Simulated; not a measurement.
Reaction (isomerisation): `CCO[SiH2]P` → `C[SiH](C)OP`

Program: an electronic-structure code. Geometries: PBE0-D4/def2-TZVP. ΔE: electronic, gas phase. CBS: MP2 limit from def2 TZ/QZ plus the TZ coupled-cluster correction, frozen cores. Each species was taken in one conformer, which may not be the lowest.

`CCO[SiH2]P`:

Cartesian coordinates in Å:
```
C -1.813 0.865 -1.149
C -0.653 -0.096 -1.091
O 0.027 0.068 0.142
Si 1.338 -0.833 0.556
P 2.110 -0.243 2.573
H -1.461 1.895 -1.066
H -2.510 0.673 -0.331
H -2.350 0.756 -2.095
H -1.009 -1.130 -1.185
H 0.039 0.090 -1.924
H 2.429 -0.649 -0.444
H 0.982 -2.281 0.587
H 0.814 -0.258 3.157
H 2.058 1.144 2.270
```

`C[SiH](C)OP`:

Cartesian coordinates in Å:
```
C -1.674 0.707 -0.901
Si 0.051 0.483 -0.250
C 0.171 0.820 1.577
O 0.462 -1.097 -0.569
P 1.931 -1.791 -0.341
H -1.718 0.487 -1.970
H -2.011 1.737 -0.751
H -2.373 0.042 -0.387
H 1.001 1.372 -0.977
H -0.513 0.180 2.141
H 1.186 0.639 1.940
H -0.081 1.861 1.794
H 1.507 -2.995 0.293
H 2.061 -2.447 -1.600
```

```csv
species,CCSD(T)/CBS(def2) energy (Eh)
`CCO[SiH2]P`,-786.74449
`C[SiH](C)OP`,-786.78491
```

(1) Work out ΔE.

Largest T1 diagnostic among the species: 0.012.

## Answers

(1) ΔE = (-786.78491) − (-786.74449) = -0.04042 Eh = -1.10 eV.

From PBE to PBE0 (25 % exact exchange), in def2-TZVPP and without D4, ΔE moves by −0.05 eV. The D4 term adds −0.04 eV with B3LYP and −0.02 eV with PBE0; it sums over pairs of atoms, weighted by their polarisabilities, and B3LYP, whose exchange is more repulsive, gets the larger term.

B3LYP here is the variant with VWN-RPA as its local correlation; programs differ in this.

Wall times of runs on species here (14 atoms): PBE0-D4/def2-TZVPP single point (2 runs), 2.9 to 15 s each; PBE0-D4/def2-TZVP relaxation (2 runs), 23 to 64 s each; CCSD(T)/def2-TZVPP single point (2 runs), 6.5 to 9.3 min each. They ran on 4 threads of AMD EPYC 9R14 or Intel Xeon Platinum 8488C. The hosts were shared, so the times are rough. The program was a development build.
